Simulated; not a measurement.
The numbers below are computed, except where a source is named.
Species: Cf II. Configuration: [Rn] 5f10 7s0.5 6d0.5 (fractional occupations, a model configuration). Code: a radial shooting solver on a logarithmic mesh with Libxc functionals. Model: scalar-relativistic Kohn-Sham, exchange-only r2SCAN, spin-unpolarised, spherical densities, finite nucleus; meta-GGA in the generalised Kohn-Sham scheme; Fermi nuclear charge, rms radius 5.84 fm (estimated from 0.836 A^(1/3) + 0.57 fm).

Radial electron density D(r) = 4 pi r^2 rho(r):

r (bohr)   D(r) (e/bohr)
0.0005125          13.23
0.0007114          20.28
0.0009955          30.81
0.001382           45.25
0.001918           64.39
0.002684           88.39
0.003727           113.5
0.005215           135.1
0.007239           144.7
0.01005            139.0
0.01406            127.1
0.01952            133.2
0.0271             168.4
0.03792            196.5
0.05264            173.8
0.07307            157.1
0.1023             189.7
0.142              159.3
0.1986             122.1
0.2757             141.1
0.3828             82.61
0.5357             48.83
0.7436             41.73
1.032              23.19
1.444              12.73
2.005              5.194
2.784              1.332
3.895             0.3479
5.407            0.09723
7.566            0.01268
10.5           0.0005918

D(r) has 4 maxima, at r = 0.00753, 0.0385, 0.109, 0.265 bohr, and minima at 0.0156, 0.0680, 0.189 bohr, inside which lie 1.82, 10.73, 30.16 electrons.

Run time: the calculation behind this took 0.24 s of wall time on one thread (processor not recorded).
